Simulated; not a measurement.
Problem. Coulomb parameter of the 5f shell of neutral fermium in the model configuration [Rn] 5f10 6d2 7s2, as a second difference U = [E(n + 0.25) + E(n - 0.25) - 2 E(n)] / (0.25)^2 with all orbitals relaxed. "Bare": the charge of the atom changes with n. "Screened": the 6d shell takes up the change at fixed total charge, which measures U(5f,5f) + U(6d,6d) - 2 U(5f,6d). All-electron calculation, scalar-relativistic Kohn-Sham, SCAN, spin-unpolarised, spherical densities, finite nucleus; meta-GGA in the generalised Kohn-Sham scheme; Fermi nuclear charge, rms radius 5.89 fm (estimated from 0.836 A^(1/3) + 0.57 fm). Program: a radial shooting solver on a logarithmic mesh with Libxc functionals. Estimate both.

Solution. U(bare) = 11.752 eV, U(screened by 6d) = 3.503 eV, against the Slater integral F0(5f,5f) = 23.798 eV with frozen orbitals. The step up makes a negative ion, whose loosely bound charge lowers the bare value.

Timing: 5 timed runs behind this needed 0.21 to 0.23 s of wall time each (median 0.22 s), on one thread of Arm Neoverse N1. The hosts were shared, so the times are rough.
